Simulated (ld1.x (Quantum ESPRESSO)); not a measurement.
zirconium: excitation energies, all-electron against TM

ld1.x (Quantum ESPRESSO) 7.5 input, shortened:

```
&input
   title='Zr', zed=40., rel=1, dft='WC', iswitch=3,
   config='[Kr] 4d2 5s2 5p0'
 /
 &inputp
   pseudotype=2, tm=.true., lloc=1,
   nlcc=.true., rcore=1.20
 /
3
4S  1  0   2.00   0.00  1.45  1.45  0.0
4D  3  2   2.00   0.00  2.70  2.70  0.0
4P  2  1   6.00   0.00  1.20  1.20  0.0
 &test
   configts(1)='4s2 4p6 4d2 5s2 5p0'
 /
```

Occupied shells without a wave of their own: 5s. They enter only through the test configuration that unscreens the potential, and ld1.x also counts them in the model core charge.

Energies are relative to the spin-unpolarised reference configuration 4s2 4p6 4d2 5s2 5p0; without spin polarisation the order of configurations can differ from experiment. The frozen-core shift is the all-electron ΔE with the core orbitals held at their reference shape minus the fully relaxed ΔE.

ld1.x takes every shell without a wave as core, so the model core holds the 5s electrons as well and exchange and correlation see them twice. This cancels in the reference configuration, but the file is broken for other ones, and its errors say nothing about a proper core correction.

```
  valence configuration  charge  ΔE all-electron (eV)  error AE − PS (meV)  frozen-core shift (meV)
    4s2 4p6 4d2 5s1 5p0      +1                 7.182                 -203                     +1.0
    4s2 4p6 4d2 5s0 5p0      +2                20.051                 -934                     +2.4
    4s2 4p6 4d1 5s0 5p0      +3                42.631                -1385                     +1.7
    4s2 4p6 4d3 5s1 5p0       0                 1.225                  -46                     +2.5
    4s2 4p5 4d2 5s2 5p0      +1                37.976                  -89                      +15
4s2 4p6 4d2.5 5s1.5 5p0       0                 0.530                  -21                     +1.3
    4s2 4p6 4d2 5s0 5p1      +1                10.952                 -237                     +1.1
```

Levels in the configuration 4s2 4p6 4d2.5 5s1.5 5p0:

| level | all-electron (eV) | pseudo (eV) |
| --- | --- | --- |
| 4s | -53.358 | -53.409 |
| 4p | -31.382 | -31.422 |
| 4d | -2.917 | -2.951 |
| 5s | -4.155 | -4.233 |

Time and hardware: the calculation behind this took 2.5 s of wall time on one thread (processor not recorded).
